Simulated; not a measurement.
Cost against result

Saddle point of C2H7BS, singlet (C₂H₇BS ([CH3][CH2][BH][SH]) → BHS ([BH][S]) + C₂H₆ (CC); bonds formed: C2–H5; bonds broken: B1–C2, S4–H5), PBE0-D4/def2-TZVP structure:

```tsv
atom	x (Å)	y (Å)	z (Å)
B1	-0.4176	0.1708	1.3680
C2	0.6389	-0.0211	-0.0386
C3	-0.2625	-0.4101	-1.1972
S4	-0.5241	1.7264	2.0847
H5	0.3509	1.0521	0.7197
H6	-0.9171	-0.8959	1.5570
H7	1.2448	-0.8385	0.3592
H8	1.3683	0.7381	-0.3675
H9	-0.9467	-1.2109	-0.9128
H10	-0.8628	0.4421	-1.5230
H11	0.3279	-0.7527	-2.0495
```

Barriers are electronic and count from the start structure reached by relaxing down the imaginary mode.

Basis: as named in each row; cores frozen in the correlated methods. B3LYP uses VWN-RPA correlation. Extrapolation: Hartree–Fock as exp(−7.88 √X), correlation as X^−2.97.

Times are rough, for one single point on 4 threads of a shared host (Arm Neoverse V1).

The estimate by CCSD(T) at an estimated basis limit (MP2 extrapolated from triple and quadruple zeta, plus CCSD(T) − MP2 in triple zeta) is 53.27 kcal/mol.

| method | basis | time (s) | barrier (kcal/mol) | method less estimate |
| --- | --- | --- | --- | --- |
| HF | STO-3G | under 1 | 129.30 | 76.03 |
| PBE-D4 | STO-3G | under 1 | 84.86 | 31.60 |
| SPW92 | def2-SVP | under 1 | 41.91 | -11.36 |
| B3LYP-D4 | 6-31G | under 1 | 55.95 | 2.69 |
| PBE-D4 | def2-SVP | under 1 | 45.82 | -7.44 |
| PBE0-D4 | def2-SVP | under 1 | 50.61 | -2.66 |
| SPW92 | def2-TZVPP | 1 | 42.43 | -10.84 |
| PBE-D4 | def2-TZVPP | 2 | 46.10 | -7.17 |
| BLYP-D4 | def2-TZVPP | 2 | 50.37 | -2.90 |
| B3LYP-D4 | def2-TZVPP | 2 | 53.73 | 0.47 |
| BHLYP-D4 | def2-TZVPP | 2 | 59.51 | 6.24 |
| PBE0-D4 | def2-TZVPP | 2 | 50.64 | -2.62 |
| CAM-B3LYP-D4 | def2-TZVPP | 3 | 56.03 | 2.77 |
| CCSD(T) | def2-SVP | 3 | 56.03 | 2.76 |
| wB97M-V | def2-SVP | 3 | 54.19 | 0.92 |
| r2SCAN-D4 | def2-TZVPP | 4 | 49.11 | -4.15 |
| r2SCAN0-D4 | def2-TZVPP | 4 | 52.26 | -1.01 |
| RPA on PBE | def2-TZVPP | 5 | 54.33 | 1.07 |
| B2PLYP | def2-TZVPP | 5 | 53.63 | 0.36 |
| PBE-QIDH | def2-TZVPP | 5 | 52.96 | -0.31 |
| wB97X-V | def2-TZVPP | 6 | 55.85 | 2.58 |
| wB97M-V | def2-TZVPP | 8 | 54.29 | 1.02 |
| B97M-V | def2-TZVPP | 8 | 51.95 | -1.32 |
| MP2 | def2-QZVPP | 21 | 50.45 | -2.82 |
| CCSD(T) | def2-TZVPP | 85 | 54.09 | 0.82 |

All methods are single points on the PBE0-D4 structures.

T1 diagnostic: at most 0.016.

Labels in which every atom is bracketed show which atoms are joined, not bond orders.
